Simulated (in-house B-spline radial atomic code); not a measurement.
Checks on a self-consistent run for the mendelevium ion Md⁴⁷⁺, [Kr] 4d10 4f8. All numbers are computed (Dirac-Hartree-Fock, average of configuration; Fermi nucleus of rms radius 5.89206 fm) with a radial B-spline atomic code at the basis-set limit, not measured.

```csv
orbital,q,ε (Eh),<1/r>,<r²>,small-component weight
1s1/2,2,-5465.62871,146.362,0.000198875,0.15894
2s1/2,2,-1126.79147,37.8845,0.00287828,0.038238
2p1/2,2,-1092.01652,37.8993,0.00193855,0.038477
2p3/2,4,-865.33506,25.4121,0.00308886,0.031152
3s1/2,2,-349.91696,13.669,0.0185632,0.013406
3p1/2,2,-334.06757,13.5818,0.0165034,0.013378
3p3/2,4,-279.60038,10.2833,0.0223242,0.011275
3d3/2,4,-255.39713,10.1571,0.0165473,0.011108
3d5/2,6,-245.06271,9.56213,0.0180574,0.010612
4s1/2,2,-143.91511,6.03624,0.0803425,0.0053248
4p1/2,2,-136.51545,5.94303,0.0785593,0.0052425
4p3/2,4,-120.25773,4.85646,0.0989279,0.0045468
4d3/2,4,-108.72199,4.70273,0.0935129,0.004335
4d5/2,6,-105.71853,4.49513,0.099369,0.0041622
4f5/2,3.4286,-91.68487,4.30166,0.0827828,0.0038462
4f7/2,4.5714,-90.80711,4.2251,0.0851578,0.0037764
```

Electron-electron repulsion V_ee = 7768.9912 hartree.

Task: What total energy follows from the eigenvalues?

Result: The eigenvalues count the repulsion twice, so E = Σqε - V_ee = -26649.107 - 7768.991 = -34418.098 hartree; the run printed -34418.098.

Task: Does the Dirac virial theorem hold?

Result: For a point nucleus E = -2c²Σq·w, with w the small-component weight. Here Σq·w = 0.91477 and c = 137.0360, so the ratio E/(-2c²Σq·w) is 1.001790; the finite nucleus accounts for the departure from 1.

Task: What diamagnetic shielding (Lamb formula) and susceptibility (Langevin formula) do the radii give?

Result: σ = (α²/3)Σq<1/r> = 862.805/(3·137.036²) = 15315 ppm, and χ = -0.79199×10⁻⁶·Σq<r²> = -2.149×10⁻⁶ cm³/mol with Σq<r²> = 2.7133 bohr². Both are non-relativistic formulas without the paramagnetism of open shells; for so heavy an element the full relativistic shielding is larger by tens of per cent and can be twice as large.

A run of the calculation behind this took 0.72 s of wall time on one thread (processor not recorded).
